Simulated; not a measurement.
An input meant for the cluster WSe2⁺ (charge 1, doublet).

```yaml
crystal:
  periodic: [false, false, false]
  atoms:
    - {symbol: W, position_ang: [0.655948, -0.503329, -0.290459]}
    - {symbol: Se, position_ang: [-1.112669, -1.200662, 0.889460]}
    - {symbol: Se, position_ang: [0.456721, 1.703991, -0.599002]}
basis:
  gaussian: {orbitals: def2-TZVP}
total_charge: 1
magnetization: {spin_polarized: true, initial_magnetization: 1}
hamiltonian: {xc: {name: HF}}
correlation: {active_space: {window: {electrons: 3, orbitals: 2}}}
scf: {omitted_lower_state_checks: [starts]}
output: {forces: true}
```

```sh
$ dft run in.yaml --threads 4 --pin off --events-out ev --progress --plain --max-ram 3916MiB
```

It prints (some lines left out):

```
Error: invalid value for `correlation.active_space`: it starts from restricted Hartree–Fock orbitals; set hamiltonian.xc: hf without magnetization.spin_polarized
```

In the def2 sets W takes a core potential; there is no spin–orbit coupling.

The calculation behind this (3 atoms in its input) lasted 0.05 s of wall time on 4 threads of AMD EPYC 9R45. The host was shared, so the time is rough. The program was a development build.
